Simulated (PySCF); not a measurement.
**Two-component Hartree-Fock for Rf(76+) (rutherfordium, charge +76)**

Start: [Ar] 3d10. Calculated with PySCF 2.14 in an uncontracted even-tempered set (17 s from 10 bohr⁻², ratio 2.6; 15 p from 14 bohr⁻², ratio 2.6; 10 d from 14 bohr⁻², ratio 2.6; 5 f from 14 bohr⁻², ratio 2.8): generalised Hartree-Fock with the X2C-1e Hamiltonian and a Gaussian nucleus; spin-orbit coupling (SO) screened by Boettger's factors.

```tsv
spinor shell	electrons	ε, screened SO (eV)	weight of nominal j (screened SO)	rms radius, screened SO (bohr)
1s1/2	2	-163352.9	1.000	0.0125
2s1/2	2	-36603.7	1.000	0.0507
2p1/2	2	-35641.4	1.000	0.0419
2p3/2	4	-28423.2	1.000	0.0530
3s1/2	2	-13373.1	1.000	0.128
3p1/2	2	-12949.1	1.000	0.120
3p3/2	4	-11134.0	1.000	0.140
3d3/2	4	-10525.8	1.000	0.120
3d5/2	6	-10181.5	1.000	0.125
```

| quantity | screened SO |
| --- | --- |
| E (hartree) | -32856.80533 |
| M_J | 0 |
| ⟨J²⟩ | 0.000 |
| ⟨L²⟩ | 0.313 |
| ⟨S²⟩ | 0.313 |

Breit and QED terms are absent; they matter most for the inner s and p1/2 levels.

Densities and radii are taken from the X2C orbitals without a picture-change correction, which distorts them close to the nucleus.

The PySCF run behind this took 14 s of wall time on one thread of Arm Neoverse V2. The host was shared with other jobs. Work shared with other runs, such as the integrals, isn't counted.
